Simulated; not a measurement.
All-electron atom: the krypton ion Kr4+ in [Ar] 3d10 4s2 4p2. All-electron calculation, Dirac Kohn-Sham, B86b exchange with PBE correlation, spin-unpolarised, spherical densities, point nucleus; open shells fill j = l - 1/2 first. Program: a radial shooting solver on a logarithmic mesh with Libxc functionals.

Unscreened Slater integrals over Kohn-Sham orbitals (hartree). Large and small components are both included. Empty in this configuration: 4p3/2.

F0(4p1/2,4p1/2): 0.56787
F0(4p1/2,4s1/2): 0.59552
G1(4p1/2,4s1/2): 0.40621
F0(4p1/2,3d5/2): 0.72930
G3(4p1/2,3d5/2): 0.054570
F0(4p1/2,3d3/2): 0.72986
G1(4p1/2,3d3/2): 0.057875
F0(4p1/2,4p3/2): 0.56359
G2(4p1/2,4p3/2): 0.30003
F0(4s1/2,4s1/2): 0.62859
F0(4s1/2,3d5/2): 0.79545
G2(4s1/2,3d5/2): 0.071973
F0(4s1/2,3d3/2): 0.79612
G2(4s1/2,3d3/2): 0.071195
F0(4s1/2,4p3/2): 0.59043
G1(4s1/2,4p3/2): 0.39984
F0(3d5/2,3d5/2): 1.6541
F2(3d5/2,3d5/2): 0.79660
F4(3d5/2,3d5/2): 0.50213
F0(3d5/2,3d3/2): 1.6597
F2(3d5/2,3d3/2): 0.79898
G2(3d5/2,3d3/2): 0.79715
G4(3d5/2,3d3/2): 0.50248
F0(3d5/2,4p3/2): 0.71960
F2(3d5/2,4p3/2): 0.16471
G1(3d5/2,4p3/2): 0.056231
G3(3d5/2,4p3/2): 0.052780
F0(3d3/2,3d3/2): 1.6655
F2(3d3/2,3d3/2): 0.80143
F0(3d3/2,4p3/2): 0.72015
F2(3d3/2,4p3/2): 0.16371
G1(3d3/2,4p3/2): 0.055731
G3(3d3/2,4p3/2): 0.052314
F0(4p3/2,4p3/2): 0.55945
F2(4p3/2,4p3/2): 0.29815

Cost: the run behind this took 0.1 s on one thread (processor not recorded).
